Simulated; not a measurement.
Cost and result up the ladder for C12H24O18Sn6 (started as a model of: [RSn(O)(O2CR')]6, R = H, R' = Me) (60 atoms). Total charge 0; singlet. Geometry: PBE-D4/def2-SVP.

```xyz
60

Sn   -2.315    0.619   -0.838
O    -0.476    1.393   -1.577
Sn    1.369    0.469   -2.092
O     1.395   -1.331   -0.959
Sn   -0.148   -2.534   -0.124
O    -1.791   -1.205    0.126
O    -1.395    1.330    0.958
Sn    0.148    2.533    0.123
O     1.791    1.204   -0.127
Sn    2.315   -0.619    0.837
O     0.476   -1.394    1.576
Sn   -1.369   -0.469    2.091
O    -3.114    2.647   -1.143
O    -1.446    3.975   -0.348
C    -2.597    3.774   -0.853
C    -3.423    5.001   -1.173
O    -4.209    0.485    0.276
O    -3.532   -0.155    2.353
C    -4.411    0.186    1.497
C    -5.847    0.207    1.973
O     1.964    2.440   -2.870
O     1.211    3.869   -1.267
C     1.813    3.594   -2.355
C     2.441    4.755   -3.095
O     3.532    0.155   -2.353
O     4.209   -0.485   -0.276
C     4.412   -0.185   -1.496
C     5.848   -0.202   -1.972
O     1.446   -3.976    0.348
O     3.114   -2.647    1.142
C     2.596   -3.774    0.854
C     3.421   -5.001    1.175
O    -1.211   -3.869    1.266
O    -1.964   -2.441    2.870
C    -1.813   -3.595    2.354
C    -2.440   -4.756    3.094
H    -3.024    0.027   -2.288
H    -4.501    4.767   -1.117
H    -3.157    5.833   -0.497
H    -3.192    5.315   -2.212
H    -6.263   -0.818    1.875
H    -5.894    0.489    3.041
H    -6.454    0.889    1.351
H     1.005   -0.136   -3.659
H     1.898    5.693   -2.880
H     3.486    4.871   -2.739
H     2.472    4.549   -4.181
H     6.264    0.821   -1.865
H     6.454   -0.889   -1.354
H     5.896   -0.477   -3.041
H    -0.659   -3.420   -1.506
H     4.500   -4.769    1.119
H     3.190   -5.314    2.214
H     3.155   -5.835    0.500
H    -1.889   -5.691    2.888
H    -2.483   -4.546    4.178
H    -3.481   -4.881    2.729
H     0.659    3.419    1.505
H     3.024   -0.027    2.287
H    -1.005    0.135    3.658
```

The program on 4 threads of AMD EPYC 7R13 on a shared host and a share (37 GiB) of an NVIDIA H100 80GB HBM3. Times are rough, and most runs start from the orbitals of an earlier one. No level here is sound enough to serve as a yardstick. Binding counts from free atoms at the same level (Sn triplet, O triplet, C triplet, H doublet; other spins of the atoms weren't run), without zero-point energy or a counterpoise term.

In the def2 sets Sn takes a core potential; there is no spin–orbit coupling. B3LYP takes the VWN-RPA correlation. Correlated methods freeze 54 core orbitals; core or outer-core shells of Sn are correlated, in sets that lack core-valence functions. The rows differ in basis, and correlated rows in double-zeta sets carry the largest basis error. Single mean-field runs in def2-SVP, def2-TZVP are fitted with def2-universal-jkfit.

Correlated methods converge slowly with the basis, most of all in double-zeta sets.

```tsv
level	functions	binding energy per atom (eV)
r2SCAN-D4/def2-SVP	696	4.40
PBE-D4/def2-TZVP	1374	4.48
PBE-D4/def2-SVP	696	4.54
PBE0-D4/def2-SVP (with forces)	696	4.37
BHLYP-D4/def2-SVP	696	4.15
PBE0-D4/def2-TZVP	1374	4.32
MP2/def2-SVP	696	4.25
B3LYP-D4/def2-SVP (with forces)	696	4.36
```

Q: Estimate how long each takes.

A: PBE-D4/def2-SVP 4.5 s; BHLYP-D4/def2-SVP 6.5 s; r2SCAN-D4/def2-SVP 6.5 s; B3LYP-D4/def2-SVP (with forces) 8 s; PBE0-D4/def2-SVP (with forces) 8.1 s; PBE-D4/def2-TZVP 8.6 s; MP2/def2-SVP 11 s; PBE0-D4/def2-TZVP 17 s. On shared hardware such times vary by a factor of up to 3.
